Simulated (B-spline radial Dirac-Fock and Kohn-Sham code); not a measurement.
# Kohn-Sham estimates against Dirac-Fock for the levels of Pu⁴⁺

System: the Pu⁴⁺ ion, 1s2 2s2 2p6 3s2 3p6 3d10 4s2 4p6 4d10 4f14 5s2 5p6 5d10 5f2 6s2 6p6 7s2 (an excited configuration).

The density-functional columns are spherical, spin-unpolarised Dirac-Kohn-Sham results without Breit or QED terms: −ε is minus the orbital energy of the initial state and ΔSCF the difference of two total energies. The reference in the last column comes from Dirac-Fock (average of configuration) total-energy differences with a finite nucleus, the Breit interaction including its frequency dependence, and self-energy and vacuum-polarisation corrections. All numbers are from a B-spline atomic structure program, in eV; a selection of levels is shown. The Kohn-Sham columns are given as differences from the reference. For the 1s level of heavy atoms much of the gap between ΔSCF and the reference is the Breit and QED part, -794.1 eV here; for other levels the error of the functional can be larger.

```csv
level,LDA −ε − DF,LDA ΔSCF − DF,Dirac-Fock
K (1s),-8.8,+791.5,121849.0
L1 (2s),-188.7,-32.2,23183.0
L2 (2p1/2),-111.3,+94.0,22335.8
L3 (2p3/2),-157.4,0.0,18125.8
M1 (3s),-121.7,-72.5,6012.1
M2 (3p1/2),-96.0,-42.6,5628.8
M3 (3p3/2),-98.2,-52.5,4644.9
M4 (3d3/2),-73.0,-18.0,4044.9
M5 (3d5/2),-76.1,-23.8,3850.2
N1 (4s),-74.1,-50.9,1637.4
N2 (4p1/2),-63.0,-39.6,1462.8
N3 (4p3/2),-61.5,-40.3,1201.1
N4 (4d3/2),-46.3,-24.9,923.5
N5 (4d5/2),-46.1,-25.2,875.7
N6 (4f5/2),-24.4,-2.6,508.5
N7 (4f7/2),-24.8,-3.3,496.3
O1 (5s),-30.0,-17.3,426.4
O2 (5p1/2),-23.6,-11.2,355.0
O3 (5p3/2),-24.3,-12.9,291.5
O4 (5d3/2),-12.1,-1.5,182.9
O5 (5d5/2),-12.1,-1.8,173.1
"O6,7 (5f)",-6.1,+2.3,62.14
P1 (6s),-10.4,-3.0,111.2
P2 (6p1/2),-5.7,+1.3,85.66
P3 (6p3/2),-5.3,+1.0,72.34
Q1 (7s),-1.4,+2.5,37.22
```

Values without a named source are computed, but for edge energies of neutral atoms, which are taken from tables.
